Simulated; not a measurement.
Start from `C[SiH2][AlH][S][AlH2]` and change one atom or group to get `[AlH2][S][AlH][SiH3]`.

PBE0-D4/def2-TZVP geometries, multiplicity 1. Each molecule was computed in one conformer, which needn't be the lowest. `[AlH2][S][AlH][SiH3]` holds a close contact that its SMILES doesn't draw: H···Al 2.01 Å.

| property | `C[SiH2][AlH][S][AlH2]` |
| --- | --- |
| size of the dipole moment (PBE/def2-TZVPP) / D | 1.49 |
| HOMO energy (ωB97M-V/def2-TZVPP) / eV | -9.24 |
| HOMO energy (PBE/def2-TZVPP) / eV | -6.22 |
| LUMO energy (PBE/def2-TZVPP) / eV | -2.65 |
| size of the dipole moment (B3LYP/def2-TZVPP) / D | 1.49 |
| LUMO energy (ωB97M-V/def2-TZVPP) / eV | -0.27 |

Question: What does the change do to each property? (Best estimate.)

Answer: Computed: 
```tsv
property	`[AlH2][S][AlH][SiH3]`	shift
size of the dipole moment (PBE/def2-TZVPP) / D	2.16	0.67
HOMO energy (ωB97M-V/def2-TZVPP) / eV	-9.51	-0.27
HOMO energy (PBE/def2-TZVPP) / eV	-6.36	-0.14
LUMO energy (PBE/def2-TZVPP) / eV	-2.85	-0.20
size of the dipole moment (B3LYP/def2-TZVPP) / D	2.32	0.83
LUMO energy (ωB97M-V/def2-TZVPP) / eV	-0.44	-0.17
```

The zero-point energy changes by -75.1 kJ/mol with -9 modes. Dipoles are sizes alone; their direction can turn.

B3LYP here is the variant with VWN-RPA as its local correlation; programs differ in this.

Wall times of runs on species here (10 to 13 atoms): PBE0-D4/def2-TZVPP single point (2 runs), 6 to 8.5 s each; B97M-V/def2-TZVPP single point (2 runs), 14 to 20 s each; PBE0-D4/def2-TZVP relaxation (2 runs), 2.3 to 2.5 min each; PBE0-D4/def2-TZVP vibrational analysis (2 runs), 4.4 to 4.6 min each. They ran on 2 to 4 threads of Arm Neoverse V1. The hosts were shared, and the program was a development build.
